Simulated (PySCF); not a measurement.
Compound: C5H9F3Ge.
Cartesian coordinates in Å at the PBE0-D3(BJ)/def2-SVP level; atoms count from 1:
```xyz
18
C5H9F3Ge angstrom
C     -1.3143    0.5608    1.1684
C     -0.3355    0.0098    0.1388
C     -1.0708   -0.9734   -0.7587
F     -1.5772   -2.0000   -0.0667
F     -0.2609   -1.4950   -1.6939
F     -2.0876   -0.3926   -1.4043
C      0.3343    1.1046   -0.7500
Ge     2.0740    0.1836   -0.5674
C      0.9068   -0.7028    0.7593
H     -2.1479    1.0871    0.6802
H     -0.7949    1.2733    1.8254
H     -1.7276   -0.2451    1.7931
H     -0.1208    1.2519   -1.7386
H      0.3431    2.0732   -0.2289
H      2.5518   -0.6575   -1.7598
H      3.2401    1.0205   -0.0054
H      0.8445   -1.7982    0.8098
H      1.1048   -0.3232    1.7726
```

All values: PBE0/pcSseg-1 (PySCF, non-relativistic), on one gas-phase PBE0-D3(BJ)/def2-SVP geometry that isn't relaxed in the solvent. The solvent is an IEF-PCM continuum (cavity from Bondi-type radii × 1.2). Specific hydrogen bonds and non-electrostatic terms are outside this model. Spin–orbit coupling is left out although an atom past zinc is present.

Gas phase at PBE0/pcSseg-1: HOMO -8.18 eV, LUMO 0.46 eV, dipole 2.16 D.

**Question.** What does the continuum do to the energy, the frontier levels and the dipole at PBE0/pcSseg-1 in chloroform?

**Answer.** 
| solvent | ε | E(solvent) − E(gas) (kcal/mol) | polarisation term (kcal/mol) | distortion of the solute (kcal/mol) | HOMO (eV) | LUMO (eV) | dipole (D) |
| --- | --- | --- | --- | --- | --- | --- | --- |
| chloroform | 4.711 | -1.57 | -1.72 | 0.15 | -8.01 | 0.63 | 2.56 |

Polarisation term: ½ Σ q·V over the induced surface charges. Distortion: the rise of the solute's own energy as its density leaves the gas-phase optimum.

**Question.** Which radius a makes the point-dipole formula ΔE = −[(ε − 1)/(2ε + 1)]·μ²/a³ give the value in chloroform, with the gas-phase dipole?

**Answer.** μ = 0.850 au and |ΔE| = 0.00251 Eh give a = 2.48 Å; the farthest nucleus lies 3.40 Å from the centroid of the nuclei, so such a sphere wouldn't even hold the nuclei. The formula assumes a rigid point dipole at the centre of a sphere.

**Question.** Give the dipole vector in the frame of the coordinates (D, pointing from negative to positive charge), gas and chloroform.

**Answer.** Gas (0.95, 1.41, 1.33), solvent (1.06, 1.68, 1.61). Its length changes by +19 % and its direction by 2°.

**Question.** Which Hirshfeld charges (PBE0/pcSseg-1) respond most in chloroform (means over atoms taken as equivalent)?

**Answer.** 
```
      atoms                      environment  gas (e)  solvent (e)  change
    H14/H18               methylene hydrogen   +0.039       +0.044  +0.005
   F4/F5/F6          fluorine of a CF3 group   -0.081       -0.085  -0.004
        H15                    Ge–H hydrogen   -0.066       -0.070  -0.004
H10/H11/H12                  methyl hydrogen   +0.040       +0.042  +0.002
         C3                       CF3 carbon   +0.260       +0.259  -0.001
        H16                    Ge–H hydrogen   -0.073       -0.072  +0.001
      C7/C9    sp3 carbon bound to germanium   -0.164       -0.164   0.000
        Ge8  germanium bonded to 2 C and 2 H   +0.326       +0.326   0.000
```

**Question.** How do the nuclear quadrupole coupling constants eQVzz/h respond in chloroform?

**Answer.** 
```json
{"nucleus": "73Ge at Ge8", "Q (barn)": "-0.196", "gas (MHz)": "-26.60", "solvent (MHz)": "-25.63", "η gas": "0.41", "η solvent": "0.40"}
```

Timing: of two timed runs behind this (PBE0/pcSseg-1 NMR shielding; inputs of 18 atoms), the shorter needed 46 s of wall time and the longer 48 s, on one thread of Arm Neoverse V1. The hosts were shared with other jobs, which can slow a run.
